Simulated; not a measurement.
All-electron atom: Cn in [Rn] 5f14 6d10 7s2 (a chosen configuration; the ground configuration is not known).

All-electron calculation, scalar-relativistic Kohn-Sham, LDA (Slater exchange, VWN5 correlation), spin-polarised, spherical densities, finite nucleus; Fermi nuclear charge, rms radius 6.07 fm (estimated from 0.836 A^(1/3) + 0.57 fm); hard spherical wall at 4 bohr. Program: a radial shooting solver on a logarithmic mesh with Libxc functionals.

Energy parts (hartree):
| part | energy |
|---|---|
| total | -46886.6077 |
| kinetic | 62013.4291 |
| electron-nucleus | -124979.2461 |
| Hartree | 16740.4775 |
| exchange-correlation | -661.2682 |

Orbitals (lengths in bohr, moments of r in powers of bohr; r(max) is where P^2 peaks):
orbital  occ.  eigenvalue (hartree)    r(max)      <r^2>
1s          2             -7055.966  0.005277  0.0001408
2s          2             -1435.992   0.03432   0.002047
2p          6             -1079.573   0.03186   0.002131
3s          2             -384.4382   0.09941    0.01333
3p          6             -289.3611    0.1080    0.01601
3d         10             -231.4916   0.08950    0.01369
4s          2             -109.3813    0.2204    0.05955
4p          6             -78.61551    0.2469    0.07552
4d         10             -56.61480    0.2497    0.08148
4f         14             -36.16967    0.2102    0.07364
5s          2             -28.05983    0.4389     0.2293
5p          6             -17.79263    0.5033     0.3088
5d         10              -9.78573    0.5538     0.3972
5f         14              -2.47464    0.6131     0.5872
6s          2              -4.80961    0.8714     0.9586
6p          6              -2.07638     1.061      1.536
6d         10              -0.13779     1.400      3.182
6f          0               0.97082     2.535      6.365
7s          2              -0.16153     2.038      5.017
7p          0               0.38720     2.535      6.446
7d          0               1.12093     2.919      6.845

The highest occupied level is 6d at -3.749 eV. The electron density at the nucleus is 4.034e+07 e/bohr^3 (large components only). The density falls to 0.001 e/bohr^3 at r = 3.64 bohr.

Time and hardware: the run behind this needed 0.33 s on one thread (processor not recorded).
